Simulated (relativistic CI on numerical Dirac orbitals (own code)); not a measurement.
# Line list: Electric-dipole lines, Sg38+

Computed by Dirac-Coulomb-Breit CI, separate exchange-only KLI orbitals for each configuration, model QED (radiative potential, 1s self-energy scaled to tabulated hydrogen-like ionisation energies), unscaled Slater integrals (own radial code, finite nucleus).

Configuration list (outside the closed core [Kr] 4d10): 4f¹⁴5s²5p⁶, 4f¹⁴5s²5p⁵5d, 4f¹⁴5s²5p⁵5f, 4f¹⁴5s5p⁶5d, 4f¹⁴5s²5p⁵5g, 4f¹⁴5s5p⁶5f, 4f¹⁴5s²5p⁵6s, 4f¹⁴5s5p⁶5g, 4f¹⁴5s²5p⁵6p, 4f¹⁴5s²5p⁵6d, 4f¹⁴5s5p⁶6s, 4f¹³5s²5p⁶5d, 4f¹⁴5s²5p⁵6f, 4f¹⁴5s5p⁶6p, 4f¹⁴5p⁶5d5f, 4f¹⁴5p⁶5d², 4f¹⁴5p⁵5d³, 4f¹⁴5p⁵5d²5f, 4f¹⁴5p⁵5d²5g, 4f¹⁴5p⁵5d²6s, 4f¹⁴5p⁶5f², 4f¹⁴5p⁵5d5f², 4f¹⁴5p⁵5f³, 4f¹⁴5p⁵5f²5g, 4f¹⁴5p⁵5f²6s, 4f¹⁴5p⁶5g², 4f¹⁴5p⁵5d5g², 4f¹⁴5p⁵5f5g², 4f¹⁴5p⁵5g³, 4f¹⁴5p⁵5g²6s. Double excitations out of closed p, d and f shells are left out; levels of such configurations are missing from the list, as are those of other unlisted configurations, and high levels can miss mixing partners. These lack a partner that the ground configuration has and come out too high: 4f¹⁴5s²5p⁵6p, 4f¹⁴5s²5p⁵6d, 4f¹³5s²5p⁶5d, 4f¹⁴5s²5p⁵6f.

```
λ vac (Å)                   Lower                   Upper   A (s⁻¹)  E lower (10³ cm⁻¹)  E upper (10³ cm⁻¹)
   28.464      4f¹⁴5s²5p⁶ ¹S0 [1]  4f¹⁴5s²5p⁵6s ¹P°1 [24]  3.53e+12                 0.0              3513.2
   32.044   4f¹⁴5s²5p⁵5d ³F°4 [6]   4f¹⁴5s²5p⁵6p ³D3 [43]  1.53e+12              1407.9              4528.7
   36.756      4f¹⁴5s²5p⁶ ¹S0 [1]  4f¹⁴5s²5p⁵5d ³D°1 [11]  5.87e+12                 0.0              2720.6
   36.901   4f¹⁴5s²5p⁵5d ³F°3 [4]   4f¹⁴5s²5p⁵6p ³D2 [29]  1.92e+12              1190.9              3900.8
   42.601   4f¹⁴5s²5p⁵5d ¹D°2 [7]    4f¹⁴5s5p⁶5d ¹D2 [27]  1.66e+12              1424.9              3772.3
   43.051   4f¹⁴5s²5p⁵5d ³P°1 [3]    4f¹⁴5s5p⁶5d ³D1 [23]  2.12e+12              1176.5              3499.3
   43.057   4f¹⁴5s²5p⁵5d ³F°3 [4]    4f¹⁴5s5p⁶5d ³D2 [25]  2.60e+12              1190.9              3513.4
   43.069  4f¹⁴5s²5p⁵5g ³H°6 [36]   4f¹⁴5s5p⁶5g ³G5 [106]  2.40e+12              4464.5              6786.4
   43.133   4f¹⁴5s²5p⁵5f ³G5 [18]   4f¹⁴5s5p⁶5f ³F°4 [58]  1.98e+12              3007.2              5325.6
   43.167   4f¹⁴5s²5p⁵5d ³F°4 [6]    4f¹⁴5s5p⁶5d ³D3 [26]  2.39e+12              1407.9              3724.5
   43.203   4f¹⁴5s²5p⁵5f ³G4 [16]   4f¹⁴5s5p⁶5f ³F°3 [56]  1.78e+12              2961.4              5276.1
   43.219   4f¹⁴5s²5p⁵5d ³D°2 [5]    4f¹⁴5s5p⁶5d ³D2 [25]  1.17e+12              1199.6              3513.4
   43.483   4f¹⁴5s²5p⁵5d ³D°2 [5]    4f¹⁴5s5p⁶5d ³D1 [23]  1.69e+12              1199.6              3499.3
   44.150   4f¹⁴5s²5p⁵5d ³D°3 [8]    4f¹⁴5s5p⁶5d ³D3 [26]  1.16e+12              1459.5              3724.5
   56.077  4f¹⁴5s²5p⁵5d ³F°2 [10]   4f¹⁴5s²5p⁵5f ³G3 [30]  1.39e+12              2603.0              4386.3
   56.207   4f¹⁴5s²5p⁵5d ³D°2 [5]   4f¹⁴5s²5p⁵5f ³F3 [17]  1.11e+12              1199.6              2978.7
   56.319    4f¹⁴5s5p⁶5d ³D1 [23]   4f¹⁴5s5p⁶5f ³F°2 [55]  1.55e+12              3499.3              5274.9
   56.431   4f¹⁴5s²5p⁵5d ³P°1 [3]   4f¹⁴5s²5p⁵5f ³D2 [15]  7.48e+11              1176.5              2948.5
   56.479   4f¹⁴5s²5p⁵5d ³F°3 [4]   4f¹⁴5s²5p⁵5f ³G4 [16]  1.38e+12              1190.9              2961.4
   56.731    4f¹⁴5s5p⁶5d ³D2 [25]   4f¹⁴5s5p⁶5f ³F°3 [56]  1.12e+12              3513.4              5276.1
   58.476  4f¹⁴5s²5p⁵5d ³D°1 [11]   4f¹⁴5s²5p⁵5f ³F2 [31]  1.20e+12              2720.6              4430.7
   62.170  4f¹⁴5s²5p⁵5d ³P°2 [12]   4f¹⁴5s²5p⁵5f ³D3 [34]  1.24e+12              2851.1              4459.5
   62.457    4f¹⁴5s5p⁶5d ³D3 [26]   4f¹⁴5s5p⁶5f ³F°4 [58]  1.10e+12              3724.5              5325.6
   62.529   4f¹⁴5s²5p⁵5d ³F°4 [6]   4f¹⁴5s²5p⁵5f ³G5 [18]  1.12e+12              1407.9              3007.2
   62.547   4f¹⁴5s²5p⁵5d ¹D°2 [7]   4f¹⁴5s²5p⁵5f ¹F3 [19]  9.06e+11              1424.9              3023.7
   62.680  4f¹⁴5s²5p⁵5d ³F°3 [13]   4f¹⁴5s²5p⁵5f ³G4 [35]  1.12e+12              2865.3              4460.7
   62.824   4f¹⁴5s²5p⁵5d ³D°3 [8]   4f¹⁴5s²5p⁵5f ³F4 [20]  1.03e+12              1459.5              3051.3
   63.141    4f¹⁴5s5p⁶5d ¹D2 [27]   4f¹⁴5s5p⁶5f ¹F°3 [60]  1.19e+12              3772.3              5356.0
   63.234      4f¹⁴5s²5p⁶ ¹S0 [1]   4f¹⁴5s²5p⁵5d ¹P°1 [9]  1.81e+12                 0.0              1581.4
   65.990   4f¹⁴5s²5p⁵5f ³F3 [17]  4f¹⁴5s²5p⁵5g ¹G°4 [39]  5.89e+11              2978.7              4494.1
   66.021   4f¹⁴5s²5p⁵5f ³G3 [30]  4f¹⁴5s²5p⁵5g ³H°4 [78]  8.87e+11              4386.3              5900.9
   66.255   4f¹⁴5s²5p⁵5f ³D2 [15]  4f¹⁴5s²5p⁵5g ³F°3 [33]  6.01e+11              2948.5              4457.9
   66.364   4f¹⁴5s²5p⁵5f ³G4 [16]  4f¹⁴5s²5p⁵5g ³H°5 [37]  8.91e+11              2961.4              4468.3
   66.931   4f¹⁴5s²5p⁵5d ¹P°1 [9]   4f¹⁴5s²5p⁵5f ¹D2 [21]  7.36e+11              1581.4              3075.5
   68.466   4f¹⁴5s²5p⁵5f ¹F3 [19]  4f¹⁴5s²5p⁵5g ³F°4 [38]  5.07e+11              3023.7              4484.3
   68.619   4f¹⁴5s²5p⁵5f ³G5 [18]  4f¹⁴5s²5p⁵5g ³H°6 [36]  8.41e+11              3007.2              4464.5
   68.664   4f¹⁴5s²5p⁵5f ³D3 [34]  4f¹⁴5s²5p⁵5g ³F°4 [80]  9.40e+11              4459.5              5915.9
   68.740   4f¹⁴5s²5p⁵5f ³F4 [20]  4f¹⁴5s²5p⁵5g ³G°5 [40]  8.04e+11              3051.3              4506.0
   68.769   4f¹⁴5s²5p⁵5f ³G4 [35]  4f¹⁴5s²5p⁵5g ³H°5 [79]  8.25e+11              4460.7              5914.8
   69.699   4f¹⁴5s²5p⁵5f ¹D2 [21]  4f¹⁴5s²5p⁵5g ¹F°3 [41]  6.48e+11              3075.5              4510.3
   80.249   4f¹⁴5s²5p⁵6p ³D2 [29]  4f¹⁴5s²5p⁵6d ³F°3 [50]  8.18e+11              3900.8              5146.9
   96.929  4f¹⁴5s²5p⁵6s ³P°2 [22]   4f¹⁴5s²5p⁵6p ³D3 [43]  4.46e+11              3497.0              4528.7
   117.84  4f¹⁴5s²5p⁵6d ³F°3 [50]   4f¹⁴5s²5p⁵6f ³G4 [86]  4.23e+11              5146.9              5995.5
   130.37  4f¹⁴5s²5p⁵6d ³F°4 [52]   4f¹⁴5s²5p⁵6f ³G5 [92]  3.41e+11              5258.2              6025.2
   137.08   4f¹⁴5s²5p⁵6p ³D3 [43]  4f¹⁴5s²5p⁵6d ³F°4 [52]  2.46e+11              4528.7              5258.2
```

Terms are leading LS components. Brackets give the number of a level in order of energy, since labels repeat. The list gives strong lines, with weight on those to low levels, without lines whose two gauges differ by over a factor of 2.5, among the lowest 400 of 5922 levels, so that lines to higher ones, which can be the strongest, are missing. Levels whose partners in the same complex of configurations lie outside the list can be far off, and so can their lines. Rates are taken at the computed energies, electric ones in the length gauge.

At this charge energies of transitions that change n are usually good to better than 1 %, and those within a shell (Δn = 0) to a few per cent.

LS names give the leading component of a level, which can be under half, so a name can repeat, a term be missing and a line seem to break the LS rules.

Cost: the run behind this needed 6.8 s of wall time on one thread of Intel Xeon 6975P-C (Granite Rapids). The host was shared with other jobs.
